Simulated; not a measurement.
Calculated with an electronic-structure code (gas phase, PBE0-D4/def2-TZVP geometries, no zero-point term in ΔE). CBS: MP2 limit from def2 TZ/QZ plus the TZ coupled-cluster correction, frozen cores. DFT in def2-TZVPP. B3LYP here is the variant with VWN-RPA as its local correlation; programs differ in this. Close contacts that the SMILES don't draw, and that count in the energies: Al···N 2.39 Å in `CO[C]1=N[CH2][AlH]1`.

`CO[C]1=N[CH2][AlH]1` → `C=C1[NH][AlH][CH2]O1`  (isomerisation)

`CO[C]1=N[CH2][AlH]1`:

```xyz
12

C     1.495    0.583   -1.588
O     0.124    0.196   -1.578
C    -0.396   -0.072   -0.386
N     0.270    0.004    0.710
C    -0.597   -0.355    1.860
Al   -2.025   -0.628    0.535
H     1.750    0.758   -2.631
H     2.121   -0.207   -1.166
H     1.642    1.490   -0.998
H    -0.183   -1.208    2.403
H    -0.659    0.475    2.568
H    -3.542   -1.037    0.270
```

`C=C1[NH][AlH][CH2]O1`:

```xyz
12

C    -1.785   -1.226    0.135
C    -0.677   -0.478    0.067
N     0.386   -0.512    0.959
Al    1.679    0.630    0.538
C     0.650    1.215   -1.026
O    -0.537    0.413   -0.952
H    -1.917   -1.939    0.935
H    -2.555   -1.120   -0.614
H     0.253   -1.179    1.700
H     3.040    0.898    1.282
H     1.120    1.030   -1.998
H     0.344    2.268   -1.025
```

**Question.** Is it downhill or uphill in electronic energy at CCSD(T)/CBS, and by how much? (Estimate.)

**Answer.** The calculation gave: Downhill: ΔE = -33.6 kcal/mol.

**Question.** What do these levels give: PBE0-D4, B3LYP-D4, ωB97M-V, B2PLYP, r2SCAN, B3LYP, HF/def2-TZVPP, MP2/def2-QZVPP, SCS-MP2/def2-QZVPP, HF/CBS(def2), MP2/CBS(def2), CCSD/CBS(def2)? (Estimate.)

**Answer.** The calculation gave: PBE0-D4 -34.6, B3LYP-D4 -35.1, ωB97M-V -34.4, B2PLYP -33.6, r2SCAN -35.3, B3LYP -34.1, HF/def2-TZVPP -36.1, MP2/def2-QZVPP -33.6, SCS-MP2/def2-QZVPP -32.9, HF/CBS(def2) -36.2, MP2/CBS(def2) -33.9, CCSD/CBS(def2) -34.8 kcal/mol.

Largest T1 diagnostic among the species: 0.014.

In def2-TZVPP, CCSD(T) changes the Hartree–Fock value by +3.2 kcal/mol (the triples alone add +1.1 kcal/mol) and MP2 changes it by +2.9 kcal/mol. From PBE to PBE0 (25 % exact exchange), in def2-TZVPP and without D4, ΔE moves by −2.2 kcal/mol. The D4 term adds −1.0 kcal/mol with B3LYP and −0.5 kcal/mol with PBE0; it sums over pairs of atoms, weighted by their polarisabilities, and B3LYP, whose exchange is more repulsive, gets the larger term.

Wall times of runs on species here (12 atoms): PBE0-D4/def2-TZVPP single point (2 runs), 3.6 to 4.2 s each; B3LYP-D4/def2-TZVPP single point (2 runs), 6 to 6.5 s each; wB97M-V/def2-TZVPP single point (2 runs), 13 to 16 s each; MP2/def2-QZVPP single point (2 runs), 28 to 33 s each; PBE0-D4/def2-TZVP vibrational analysis, 4 min; CCSD(T)/def2-TZVPP single point (2 runs), 3.7 to 4.9 min each. They ran on 4 threads of Arm Neoverse V2. The hosts were shared, and the program was a development build.
